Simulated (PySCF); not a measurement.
GeFCl₂Br, SMILES [Ge]([Cl])([Cl])([F])[Br].

Geometry optimised at B3LYP-D3(BJ)/def2-SVP.

Calculation: PySCF with ωB97X/def2-TZVP.

Symmetry labels are those of the subgroup Cs that the program uses (full group Cs).

List the valence orbital energies around the gap with their symmetry. (An estimate is asked for; the answer gives what the named calculation found.)


```json
[
 {"orbital": "HOMO−7", "symmetry": "A\"", "energy (eV)": "-14.07"},
 {"orbital": "HOMO−6", "symmetry": "A'", "energy (eV)": "-13.88"},
 {"orbital": "HOMO−5", "symmetry": "A'", "energy (eV)": "-12.95"},
 {"orbital": "HOMO−4", "symmetry": "A\"", "energy (eV)": "-12.67"},
 {"orbital": "HOMO−3", "symmetry": "A'", "energy (eV)": "-12.58"},
 {"orbital": "HOMO−2", "symmetry": "A\"", "energy (eV)": "-12.38"},
 {"orbital": "HOMO−1", "symmetry": "A'", "energy (eV)": "-11.83"},
 {"orbital": "HOMO", "symmetry": "A\"", "energy (eV)": "-11.73"},
 {"orbital": "LUMO", "symmetry": "A'", "energy (eV)": "-0.46"},
 {"orbital": "LUMO+1", "symmetry": "A'", "energy (eV)": "2.17"},
 {"orbital": "LUMO+2", "symmetry": "A\"", "energy (eV)": "2.59"},
 {"orbital": "LUMO+3", "symmetry": "A'", "energy (eV)": "2.61"}
]
```
